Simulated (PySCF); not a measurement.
Constitutional and geometric isomers with formula H4B4. All species are isolated molecules in the gas phase, run as closed-shell singlets. For `B=BBB` a triplet may lie lower, as it does in HB=BH. One relaxed conformer stands for each flexible species; it need not be the lowest. Strings in code marks are SMILES.

Quantity: vertical ionisation energy (energy after one electron is removed minus that of the parent at the parent's geometry), in eV.

Level 1: B3LYP/6-31G* // B3LYP-D3(BJ)/def2-TZVP (PySCF)
Level 2: PBE/6-31G* // B3LYP-D3(BJ)/def2-TZVP (PySCF)
Level 3: minus the HOMO energy of PBE-D3(BJ)/def2-TZVP // B3LYP-D3(BJ)/def2-TZVP (PySCF)
Level 4: HF/6-31G* // B3LYP-D3(BJ)/def2-TZVP (PySCF)

```
species                                             level 2  level 3  level 4
--------------------------------------------------  -------  -------  -------
`BB1BB1` (H–B–B–B torsion 90°)                         8.84     5.99     7.56
`B=BBB` (first three B atoms in a line)                7.95     5.32     6.77
```

**Question.** What does level 1 give for each?

**Answer.** 
- `BB1BB1` (H–B–B–B torsion 90°): 8.80
- `B=BBB` (first three B atoms in a line): 7.97
